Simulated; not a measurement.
Reaction (redistribution): `[BH2][AlH][OH]` + `C[SiH2]SC#N` → `B[SiH2]SC#N` + `[CH3][AlH][OH]`

Computed with an electronic-structure code on PBE0-D4/def2-TZVP structures; ΔE is electronic, products minus reactants. CCSD(T)/CBS adds triple-zeta CCSD(T) − MP2 to the extrapolated MP2 energy (def2 sets, frozen cores). Functionals use def2-TZVPP. One conformer a species, not always the lowest. Close contacts that the SMILES don't draw, and that count in the energies: S···B 2.08 Å in `B[SiH2]SC#N`.

Task: Is it downhill or uphill in electronic energy at CCSD(T)/CBS, and by how much? (Best estimate.)

Result: Computed: Downhill: ΔE = -11.2 kJ/mol.

Task: What do these levels give: ωB97X-V, PBE, PBE0, CCSD(T)/def2-TZVPP, SCS-MP2/def2-QZVPP, CCSD/CBS(def2)? (Estimate.)

Result: The calculation gave: ωB97X-V -6.7, PBE -38.5, PBE0 -25.2, CCSD(T)/def2-TZVPP -10.9, SCS-MP2/def2-QZVPP -5.6, CCSD/CBS(def2) -0.9 kJ/mol.

Largest T1 diagnostic among the species: 0.015.

In def2-TZVPP, CCSD(T) changes the Hartree–Fock value by −58.7 kJ/mol (the triples alone add −10.3 kJ/mol) and MP2 changes it by −67.6 kJ/mol. From PBE to PBE0 (25 % exact exchange), in def2-TZVPP and without D4, ΔE moves by +13.3 kJ/mol.

Wall-clock times of runs on species here (7 to 10 atoms): PBE0-D4/def2-TZVPP single point (4 runs), 1.8 to 5 s each on 2 to 4 threads; PBE0-D4/def2-TZVP vibrational analysis (3 runs), 46 s to 3.3 min each on 2 threads. They ran on Arm Neoverse V1 or Arm Neoverse V2 (where recorded). Some hosts were shared, and the program was a development build.
